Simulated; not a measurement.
All-electron atom: the strontium ion Sr17+ in [Ar] 3d3 (the NIST ground configuration).

Calculated with a radial shooting solver on a logarithmic mesh with Libxc functionals: non-relativistic Kohn-Sham, BLYP, spin-polarised, spherical densities, point nucleus; open shells are filled with parallel spins first (spin-orbit coupling, left out, can overturn this in heavy ions); relativity is left out, which matters for an element this heavy.

Energy parts (eV):
| part | energy |
|---|---|
| total | -81189.380 |
| kinetic | 81163.595 |
| electron-nucleus | -181253.615 |
| Hartree | 21214.848 |
| exchange-correlation | -2314.208 |

Orbitals (lengths in bohr, moments of r in powers of bohr; r(90%) holds 90 % of the orbital's charge):
orbital	occ.	eigenvalue (eV)	r(90%)
1s up	1	-16197.85	0.0715
1s down	1	-16197.81	0.0715
2s up	1	-2666.994	0.271
2s down	1	-2660.818	0.271
2p up	3	-2483.693	0.246
2p down	3	-2479.185	0.246
3s up	1	-818.5762	0.675
3s down	1	-810.9721	0.678
3p up	3	-752.8428	0.673
3p down	3	-744.9418	0.676
3d up	3	-641.5826	0.641
3d down	0	-632.3220	0.646

The highest occupied level is 3d up at -641.58 eV. For comparison, the ionisation energy in NIST's Atomic Spectra Database is 665 eV (theoretical). In exact Kohn-Sham theory the highest level is minus the ionisation energy, but local and semilocal functionals leave it too shallow, through self-interaction and a potential that decays too fast; potentials with the right tail come closer. The spin density at the nucleus is -1.866 e/bohr^3 (1s -0.216, 2s -5.881, 3s 4.231).

Timing: the run behind this took 0.12 s of wall time on one thread (processor not recorded).
